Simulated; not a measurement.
Consider the cleavage of the B–Si bond: `CNB[SiH2]C` + HCl → `CNBCl` + `C[SiH3]`.

Program: an electronic-structure code. Geometries: PBE0-D4/def2-TZVP. ΔE: electronic, gas phase. CCSD(T)/CBS adds triple-zeta CCSD(T) − MP2 to the extrapolated MP2 energy (def2 sets, frozen cores). This one scheme is used for every species. Functionals use def2-TZVPP. HSE06 is defined as in plane-wave codes. Each species was taken in one conformer, which may not be the lowest.

```tsv
level	ΔE (kJ/mol)
BLYP-D4	-105.6
HSE06	-107.8
HF/def2-QZVPP	-128.8
MP2/def2-QZVPP	-114.3
```

**Question.** What does CCSD(T)/CBS give? (Estimate.)

**Answer.** Computed: -106.4 kJ/mol. The listed levels differ from it by 0.8, -1.4, -22.4, -7.9 kJ/mol.

Largest T1 diagnostic among the species: 0.013.

Leaving LDA and LC-ωPBE aside and taking each functional with its dispersion term where it has one, the values, not all of them listed here, spread over 15.3 kJ/mol, from BHLYP-D4 to revPBE-D4. At CCSD(T), def2-SVP lies −9.7 kJ/mol from the extrapolated value and def2-TZVPP +0.1 kJ/mol.

CCSD(T)/CBS has its own doubt, a few kJ/mol and more with outer-core shells, so smaller differences from it don't rank the levels.

Wall times of runs on species here (2 to 15 atoms): CCSD(T)/def2-QZVPP single point, 0.95 s on 2 threads; PBE0-D4/def2-TZVP vibrational analysis (4 runs), 1.5 s to 2.9 min each on 2 to 4 threads. They ran on Arm Neoverse V2 or Intel Xeon Platinum 8581C (where recorded). Some hosts were shared with other jobs. The program was a development build.
